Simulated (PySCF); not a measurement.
Radial density of Cf (californium, neutral)

r2SCAN, [Rn] 5f10 6d2, one real determinant (an excited configuration). Computed with PySCF 2.14 in cc-pVDZ-X2C, with the spin-free X2C one-electron Hamiltonian (Gaussian nucleus).

```
r (bohr)  4πr²ρ (e/bohr)  4πr²(ρα − ρβ)
  0.0111           136.2         0.0004
  0.0186           130.8         0.0012
  0.0313           187.7         0.0037
  0.0526           171.4         0.0180
  0.0886           175.3         0.1358
   0.149           148.4         0.6895
   0.251           140.4         0.9244
   0.421           64.91         0.1016
   0.709           44.08         3.4315
    1.19           18.05         3.0800
    2.01           5.410         1.0733
    3.37          0.8037         0.5372
    5.67          0.1949         0.1921
    9.54        0.001882         0.0018
```

Densities and radii are taken from the X2C orbitals without a picture-change correction, which distorts them close to the nucleus.

⟨L²⟩ = 46.67 against 90 for a pure M term, so this real determinant mixes terms. Spin-orbit coupling, absent here, splits the open shell strongly.
